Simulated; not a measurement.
The numbers below are computed, except where a source is named.
All-electron atom: Bk59+ in [Kr] 4d2. Level of theory: Dirac Kohn-Sham, exchange-only PBE, spin-unpolarised, spherical densities, finite nucleus; open shells fill j = l - 1/2 first; Fermi nuclear charge, rms radius 5.82 fm (estimated from 0.836 A^(1/3) + 0.57 fm) (a radial shooting solver on a logarithmic mesh with Libxc functionals).

Normalised radial functions P(r) = r R(r) (large component), r in bohr:

```
   r/bohr * 3p3/2, o 4p3/2 (the largest magnitude, 2.89, reaches the edge; | marks zero, & curves that meet)
0.0009653                             &
 0.001097                             &
 0.001247                             &
 0.001417                             &
 0.001598                             &
 0.001816                             &
 0.002064                             &
 0.002327                             o*
 0.002645                             o*
 0.003006                             |&
 0.003389                             |&
 0.003852                             |&
 0.004378                             |o*
 0.004976                             |o*
  0.00561                             | o*
 0.006377                             | o*
 0.007247                             | o *
 0.008171                             |  o *
 0.009287                             |  o  *
  0.01056                             |   o  *
   0.0119                             |    o  *
  0.01353                             |     o  *
  0.01537                             |     o    *
  0.01747                             |      o    *
   0.0197                             |       o     *
  0.02239                             |        o     *
  0.02545                             |        o      *
  0.02869                             |        o      *
  0.03261                             |        o      *
  0.03706                             |       o      *
  0.04179                             |      o      *
   0.0475                             |    o     *
  0.05398                             | o    *
  0.06135                            o|*
  0.06917                        o*   |
  0.07862                  *  o       |
  0.08936            *     o          |
   0.1007       *        o            |
   0.1145    *           o            |
   0.1301  *               o          |
   0.1467  *                   o      |
   0.1668     *                      o|
   0.1895         *                   |     o
   0.2154              *              |            o
   0.2429                  *          |                 o
   0.2761                      *      |                   o
   0.3138                         *   |                   o
   0.3538                           * |                 o
   0.4021                            *|            o
    0.457                             *        o
   0.5152                             *    o
   0.5856                             *  o
   0.6656                             *o
   0.7564                             &
   0.8529                             &
   0.9694                             &
    1.102                             &
    1.242                             &
    1.412                             &
```

3p3/2: eigenvalue -8137.7 eV, 1 radial node at r = 0.0633 bohr, <r> = 0.144 bohr, 90 % of the charge inside 0.215 bohr. 4p3/2: eigenvalue -4005.2 eV, 2 radial nodes at r = 0.0588, 0.168 bohr, <r> = 0.292 bohr, 90 % of the charge inside 0.417 bohr.

Run time: the calculation behind this needed 0.1 s on one thread (processor not recorded).
